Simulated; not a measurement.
Input (HSE06/def2-TZVPD):

Input:
```yaml
crystal:
  periodic: [false, false, false]
  atoms:
    - {symbol: Se, position_ang: [-1.69319154, 0.06242990, -0.02419136]}
    - {symbol: C, position_ang: [-0.00077143, -0.22172457, 0.47130751]}
    - {symbol: Se, position_ang: [1.69332767, -0.02330204, -0.05898055]}
basis:
  gaussian:
    orbitals: def2-TZVPD
hamiltonian:
  xc: {name: HSE06}
total_charge: -1
magnetization: {spin_polarized: true, initial_magnetization: 1}
output: {forces: true}
```

Output:

```
Functional definition: HSE06
integrals: 0.10 GiB planned
1080 factors; their error is unknown
integrals: 0.13 GiB planned
54 factors; integrals over basis functions are off by at most 2.3e-4 eV
mean field: 1.18 GiB planned
mean field evaluation 1: about -131719.2556 eV, gradient 1.4e1 eV
mean field evaluation 2: about -131718.6955 eV, gradient 1.8e1 eV
mean field evaluation 4: about -131719.7257 eV, gradient 7.8e-1 eV
mean field evaluation 8: about -131719.7315 eV, gradient 4.7e-2 eV
mean field evaluation 16: about -131720.3091 eV, gradient 1.8e-4 eV
mean field -131720.30914400 eV, -4840.6320778096 hartree, gradient 3.5e-5 eV, S^2 0.758872; 1 other end points of the search recorded, 0 dependent functions left out
the calculation of the forces begins
reference -131720.30919194 eV, -4840.6320795714 hartree; 38, 37 occupied and 113, 114 virtual orbitals, 1080 factors
Total energy: -131720.30919194 eV, -4840.6320795714 hartree
Atom 0 at    -1.693192     0.062430    -0.024191 Å, force     0.360482    -0.061923     0.108513 eV/Å
Atom 1 at    -0.000771    -0.221725     0.471308 Å, force     0.000367     0.105585    -0.224436 eV/Å
Atom 2 at     1.693328    -0.023302    -0.058981 Å, force    -0.360850    -0.043662     0.115923 eV/Å
Dipole moment:     0.000136     0.039040    -0.082985 e Å
```
